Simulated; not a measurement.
Reactions of C2H6BFSi, SMILES `FB1CC1[SiH3]`.

Gas-phase electronic energies from the program, PBE0-D4/def2-TZVP geometries. CBS: MP2 limit from def2 TZ/QZ plus the TZ coupled-cluster correction, frozen cores. This one scheme is used for every species. DFT in def2-TZVPP. def2 core potentials past Kr. For Ge, In, Se outer-core shells are correlated without core-valence functions, which leaves a few kJ/mol of doubt a bond. Scalar relativity is left out up to krypton. Each species was taken in one conformer, which may not be the lowest.

```
                                                                    reaction  PBE-D4 (eV)  r2SCAN-D4 (eV)  CCSD(T)/CBS(def2) (eV)
`FB1CC1[SiH3]` + `[OH][In]([OH])[OH]` → `[OH][In]([OH])[O][SiH3]` + `FB1CC1`        -0.70           -0.84                   -0.87
                   `FB1CC1[SiH3]` + `[SiH3]SS` → `[SiH3]SS[SiH3]` + `FB1CC1`        -0.49           -0.47                   -0.46
       `FB1CC1[SiH3]` + `N[SiH2]O[SiH3]` → `N[SiH2]O[SiH2][SiH3]` + `FB1CC1`         0.01            0.11                    0.19
              `FB1CC1[SiH3]` + `[GeH3][SeH]` → `[SiH3][Se][GeH3]` + `FB1CC1`        -0.53           -0.52                   -0.54
                       `FB1CC1[SiH3]` + `FCCCl` → `FCC([SiH3])Cl` + `FB1CC1`         0.27            0.29                    0.30
           `FB1CC1[SiH3]` + `O[SiH](Cl)Cl` → `[SiH3]O[SiH](Cl)Cl` + `FB1CC1`        -0.76           -0.87                   -0.90
```

Largest T1 diagnostic: 0.017, for `[OH][In]([OH])[OH]`.

Wall-clock times of runs on species here (6 to 14 atoms): PBE-D4/def2-TZVPP single point (14 runs), 1.6 to 4.3 s each on 2 to 4 threads, plus one NVIDIA H100 GPU for one of the runs; PBE0-D4/def2-TZVP vibrational analysis (8 runs), 59 s to 4.6 min each on 2 to 4 threads. They ran on various AMD EPYC, Arm Neoverse and Intel Xeon processors (where recorded). Some hosts and some GPUs were shared, and the program was a development build.
